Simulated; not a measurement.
Program: an electronic-structure code. Geometries: PBE0-D4/def2-TZVP. ΔE: electronic, gas phase. CCSD(T)/CBS adds triple-zeta CCSD(T) − MP2 to the extrapolated MP2 energy (def2 sets, frozen cores). This one scheme is used for every species. DFT in def2-TZVPP. B3LYP here is the variant with VWN-RPA as its local correlation; programs differ in this. Each species was taken in one conformer, which may not be the lowest.

`CB[SiH2]C` + `C#CCO` → `C#CB[SiH2]C` + `CCO`  (formal exchange of groups at a B–C bond)

```tsv
level	ΔE (kJ/mol)
r2SCAN-D4	-48.8
B2PLYP	-48.5
B3LYP	-48.1
HF/def2-TZVPP	-47.0
```

Question: What does CCSD(T)/CBS give? (An estimate is asked.)

Answer: the program gave: -46.8 kJ/mol. The listed levels differ from it by -2.0, -1.7, -1.3, -0.2 kJ/mol.

Largest T1 diagnostic among the species: 0.014.

CCSD(T)/CBS has its own doubt, a few kJ/mol and more with outer-core shells, so smaller differences from it don't rank the levels.

Wall-clock times of runs on species here: CCSD(T)/def2-TZVPP single point (4 runs), 21 to 90 s each. They ran on 2 to 4 threads of various AMD EPYC and Arm Neoverse processors (where recorded). Some shared hosts; development build.
